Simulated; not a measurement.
Vertical singlet–triplet gap (eV) of eight silicon and germanium compounds: PBE beside CAM-B3LYP, computed with an electronic-structure code for isolated molecules in the bases named; differences from unrounded values. The eight are the first of their class met in an unordered collection, after screening for sound electronic states; none was chosen by its value. Functionals give these values as differences of separate SCF runs (ΔSCF), EOM-CCSD as a root; each molecule has one DFT geometry for both levels.

| molecule | basis | CAM-B3LYP | PBE | difference |
|---|---|---|---|---|
| C5H8Si, SMILES [C@H]1(C[C@@H]1[SiH3])C#C | def2-SVPD | 5.48 | 5.32 | -0.16 |
| C3H10OSi2, SMILES CC(=O)[SiH2]C[SiH3] | def2-SVPD | 2.95 | 2.85 | -0.09 |
| C3H9NSi2, SMILES C#C[Si@@H](C)N[SiH3] | def2-SVPD | 5.13 | 4.92 | -0.21 |
| C4H8OSi, SMILES OCCC#C[SiH3] | def2-SVPD | 5.14 | 4.98 | -0.16 |
| C2H9FOSi2, SMILES [SiH3]C[Si@@H](F)CO | def2-SVPD | 6.38 | 5.56 | -0.82 |
| C₂H₁₀OSi₃, SMILES O=CC[SiH2][SiH2][SiH3] | def2-SVPD | 3.71 | 3.61 | -0.10 |
| N-(silylmethyl)propan-1-amine (C4H13NSi), SMILES C(CNC[SiH3])C | def2-SVPD | 5.88 | 5.36 | -0.52 |
| Ge(H)2(F)(OMe) (CH₅FGeO), SMILES C[O][GeH2][F] | def2-SVPD | 7.15 | 6.54 | -0.61 |

PBE lies below CAM-B3LYP in 8 and above it in 0 of the eight; the mean signed difference is -0.33 and the largest -0.82 eV.
